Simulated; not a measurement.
A geometry optimisation was started from the structure below. GeH2(OH)2, start shape: trigonal monopyramidal, O at the apex.

```xyz
7

Ge    -0.2564     0.0000    -0.7286
O     -0.2564     0.0000     1.1770
H     -1.1356     0.0000     1.5870
O      1.6492     0.0000    -0.7286
H      2.0592     0.0000     0.1505
H     -1.0300     1.3398    -0.7286
H     -1.0300    -1.3398    -0.7286
```
Charge 0, spin multiplicity 1.

Task: Does this structure survive relaxation with PBE/def2-TZVP, restricted as run, and what comes out?

Result: After 7 energy evaluations the energy has fallen by 27.7 kcal/mol and the intended bonds are there, in a shape that is tetrahedral. The end point (Cs): saddle of order 2, 227i, 49i cm⁻¹. The lowest imaginary mode moves mainly H5, H3. The symmetry of the start probably held the run here.
Followed downhill from there, the structure relaxes by a further 1.21 kcal/mol and now the bonds are those of the previous point, in a shape that is tetrahedral (now against before: sorted bond angles differing by up to 9°; H–O–Ge–O torsions 81/82° against 0/180°). The end point (Cs): minimum.

Final geometry:
```xyz
7

Ge    -0.2880     0.1082    -0.3754
O     -0.8194     0.3633     1.3255
H     -0.7411    -0.4486     1.8528
O      1.5025     0.2071    -0.5321
H      1.9338    -0.6225    -0.2692
H     -0.8192     1.3257    -1.1446
H     -0.7686    -1.2899    -0.8569
```

Another start of this set ends 1.28 kcal/mol lower at this level (tetrahedral; that end against this one: another conformation, H–O–Ge–O torsions 63° against 81/82°; C2). Bonds are judged by distance (1.2 times the sum of covalent radii, 1.32 for bridging hydrogen, 1.5 where pieces are held stiffly; atoms across a flat four-ring of two O, N, S or halogen bridges, and doubly bridged s-block atoms, are not joined).
